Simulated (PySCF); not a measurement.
[Pb(MeCN)]2+ at several levels of theory

Computed with PySCF 2.14.0 (density fitting, no spin-orbit coupling) at the geometry relaxed with PBE0:

```xyz
7
[Pb(MeCN)]2+ (singlet)
Pb    0.0000    0.0000   -0.4441
N     0.0000    0.0000    1.8451
C     0.0000    0.0000    3.0108
C    -0.0001    0.0000    4.4379
H    -1.0420    0.0000    4.8065
H     0.5209   -0.9023    4.8065
H     0.5209    0.9023    4.8065
```

| level | basis | state | HOMO (eV) | gap (eV) | charge on Pb1 (e) | dipole about the centre of mass (D) | largest force component (eV/Å) |
| --- | --- | --- | --- | --- | --- | --- | --- |
| PBE0 | Pb def2-SVP with ECP60, N def2-SVP, C def2-SVP, H def2-SVP | singlet | -19.56 | 5.92 | 1.62 | 7.26 | 0.02 |
| PBE0 | Pb def2-TZVP with ECP60, N def2-TZVP, C def2-TZVP, H def2-TZVP | singlet | -19.52 | 5.89 | 1.62 | 7.33 | 0.86 |

Charges are Mulliken's, which hang on the basis. The relaxation used the grid (50, 194), these runs (75, 302) or, all-electron (x2c bases, spin-free X2C Hamiltonian), (99, 590).

Question: A further run in the first row's basis gives HOMO (eV) -21.91, gap (eV) 10.27, charge on Pb1 (e) 1.64, dipole about the centre of mass (D) 6.95, largest force component (eV/Å) 0.74. Which level was it?
A. PBE
B. wB97X

Answer: B. The others give HOMO -18.24 eV (PBE).

In the first row's basis the gap widens with exact exchange: 3.8 eV for PBE (none); 5.9 eV for PBE0 (a fixed share); 10.3 eV for wB97X (rising or full at long range).

Cost: 4 timed runs behind this (inputs of 7 atoms) took 3.4 to 8.7 s of wall time each, on 2 threads of Arm Neoverse V1. The hosts were shared with other jobs, which can slow a run.
